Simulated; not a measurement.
Problem. Hs2+, configuration [Rn] 5f14 6d5 7s1 (the NIST ground configuration). All-electron calculation, scalar-relativistic Kohn-Sham, SOGGA, spin-polarised, spherical densities, point nucleus; open shells are filled with parallel spins first (spin-orbit coupling, left out, can overturn this in heavy ions). Program: a radial shooting solver on a logarithmic mesh with Libxc functionals. Some entries of the table are withheld. Estimate them.

orbital  occ.  eigenvalue (hartree)  <r^2> (bohr^2)  <r> (bohr)
1s up       1             -6435.723       0.0001581     0.01044
1s down     1             -6435.722       0.0001581     0.01044
2s up       1             -1287.616        0.002313     0.04388
2s down     1             -1287.610        0.002313     0.04388
2p up       3             -986.2834        0.002341     0.04359
2p down     3             -986.2783        0.002341     0.04359
3s up       1             -341.6838         0.01501      0.1143
3s down     1             -341.6815         0.01501      0.1143
3p up       3             -260.9900         0.01765      0.1232
3p down     3             -260.9877         0.01765      0.1232
3d up       5             -209.3381         0.01498      0.1133
3d down     5             -209.3342         0.01498      0.1133
4s up       1             -95.84756         0.06732      0.2442
4s down     1             -95.84285         0.06732      0.2442
4p up       3             -69.75901         0.08403      0.2721
4p down     3             -69.75458         0.08402      0.2721
4d up       5             -50.08752         0.09061      0.2809
4d down     5             -50.08233         0.09060      0.2809
4f up       7             -31.25611         0.08291      0.2680
4f down     7             -31.25121         0.08291      0.2680
5s up       1             -24.30275          0.2640      0.4859
5s down     1             -24.29208          0.2640      0.4859
5p up       3             -15.73708          0.3521      0.5602
5p down     3             -15.72749          0.3521      0.5602
5d up       5              -8.71507          0.4602      0.6371
5d down     5              -8.70492          0.4595      0.6368
6s up       1              -4.60370           1.169       1.024
6s down     1              -4.55505           1.151       1.017
6p up       3              -2.46805           1.878       1.294
6p down     3              -2.37146           1.827       1.277
5f up       7              -2.28477          0.7612      0.8042
5f down     7              -2.26050          0.7454      0.7972
7s up       1              -0.92313           6.663       2.446
6d up       5                   (1)           4.042       1.880
7s down     0              -0.77566           6.966       2.497
6d down     0                   (2)           4.049       1.875
7p up       0              -0.53421           12.26       3.312

Solution. 
(1) 6d up eigenvalue (hartree): -0.89348
(2) 6d down eigenvalue (hartree): -0.74732

Time and hardware: the calculation behind this needed 0.44 s of wall time on one thread (processor not recorded).
